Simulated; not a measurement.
The numbers below are computed, except where a source is named.
Correlation energies from several functionals, in hartree. Species: Yb+ [Xe] 4f14 6s1; Be [He] 2s2; Se19+ [Ne] 3s2 3p3; Rb [Kr] 5s1; Sr [Kr] 5s2. Code: a radial shooting solver on a logarithmic mesh with Libxc functionals. Model: non-relativistic Kohn-Sham, exchange-only LDA, spin-polarised, spherical densities, point nucleus. Every spin shell is full or empty, so the densities are truly spherical. Functionals are evaluated on that one density, not self-consistently.

[
 {"functional": "PW92", "Yb+": "-7.0683", "Be": "-0.22266", "Se19+": "-1.5677", "Rb": "-3.3423", "Sr": "-3.4387"},
 {"functional": "VWN5", "Yb+": "-7.0981", "Be": "-0.22339", "Se19+": "-1.5746", "Rb": "-3.3574", "Sr": "-3.4538"},
 {"functional": "Chachiyo", "Yb+": "-6.9874", "Be": "-0.21750", "Se19+": "-1.5432", "Rb": "-3.2947", "Sr": "-3.3900"},
 {"functional": "PBE", "Yb+": "-4.1014", "Be": "-0.084364", "Se19+": "-0.63041", "Rb": "-1.7958", "Sr": "-1.8453"},
 {"functional": "PW91", "Yb+": "-4.4084", "Be": "-0.093053", "Se19+": "-0.73310", "Rb": "-1.9479", "Sr": "-2.0024"},
 {"functional": "TPSS", "Yb+": "-4.0993", "Be": "-0.085952", "Se19+": "-0.63733", "Rb": "-1.7976", "Sr": "-1.8498"},
 {"functional": "r2SCAN", "Yb+": "-4.1857", "Be": "-0.082977", "Se19+": "-0.65216", "Rb": "-1.8123", "Sr": "-1.8708"},
 {"functional": "B95", "Yb+": "-5.0896", "Be": "-0.091494", "Se19+": "-0.88863", "Rb": "-2.1606", "Sr": "-2.2286"}
]

Run times: 5 timed runs behind this took 0.07 to 0.28 s of wall time each (median 0.17 s), on one thread (processor not recorded).
